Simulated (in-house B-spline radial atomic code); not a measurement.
Radial electron density of Cf⁶⁺, [Rn] 5f6. Method: scalar-relativistic (X2C) SCAN, spin-polarised, spherical fractional occupations, Fermi nucleus of rms radius 5.84348 fm. Calculated with a radial B-spline atomic code at the basis-set limit.

One-electron X2C: radii and densities carry no picture-change correction, so inner-shell <1/r> comes out high (for 1s by about 2 % at Z = 33, 5 % at 54, 10 % at 75, 30 % at 118) and <r> low.

Columns: r (bohr), 4πr²n(r) (electrons per bohr), bar.

```
0.000204    9.469 ##
0.000253    12.26 ###
0.000314    15.74 ####
 0.00039    20.07 ####
0.000484    25.39 ######
  0.0006    31.87 #######
0.000744    39.75 #########
0.000924    49.26 ###########
 0.00115    60.61 ##############
 0.00142    73.23 ################
 0.00176    87.64 ####################
 0.00219    103.5 #######################
 0.00272    119.6 ###########################
 0.00337    134.7 ##############################
 0.00418    147.4 #################################
 0.00519    155.7 ###################################
 0.00644    157.7 ###################################
 0.00798    152.9 ##################################
 0.00991    142.6 ################################
  0.0123    131.1 #############################
  0.0152    125.4 ############################
  0.0189      132 ##############################
  0.0235    153.2 ##################################
  0.0291    180.1 ########################################
  0.0361    196.4 ############################################
  0.0448      189 ##########################################
  0.0556    165.3 #####################################
   0.069    153.9 ##################################
  0.0856    171.2 ######################################
   0.106      191 ###########################################
   0.132    172.3 #######################################
   0.164    130.9 #############################
   0.203    122.5 ###########################
   0.252    140.6 ################################
   0.312    126.6 ############################
   0.388    79.71 ##################
   0.481    52.41 ############
   0.597    48.03 ###########
    0.74    40.01 #########
   0.918    26.76 ######
    1.14    17.84 ####
    1.41    11.73 ###
    1.75    5.835 #
    2.18    1.788 
     2.7   0.3148 
    3.35  0.02693 
    4.16 0.0009905 
    5.16 1.209e-05
```

On this grid the curve has 4 maxima, near 0.00644, 0.0361, 0.106, 0.252 bohr.

The 5f up radial function P(r) = rR(r), positive near the nucleus:

| r (bohr) | P |
| --- | --- |
| 0.0189 | 0.002172 |
| 0.0291 | 0.009107 |
| 0.0448 | 0.0344 |
| 0.069 | 0.1116 |
| 0.106 | 0.2855 |
| 0.164 | 0.5229 |
| 0.252 | 0.5313 |
| 0.388 | -0.01928 |
| 0.597 | -0.8279 |
| 0.918 | -1.075 |
| 1.41 | -0.671 |
| 2.18 | -0.2033 |
| 3.35 | -0.02318 |

The calculation behind this took 0.58 s on one thread (processor not recorded).
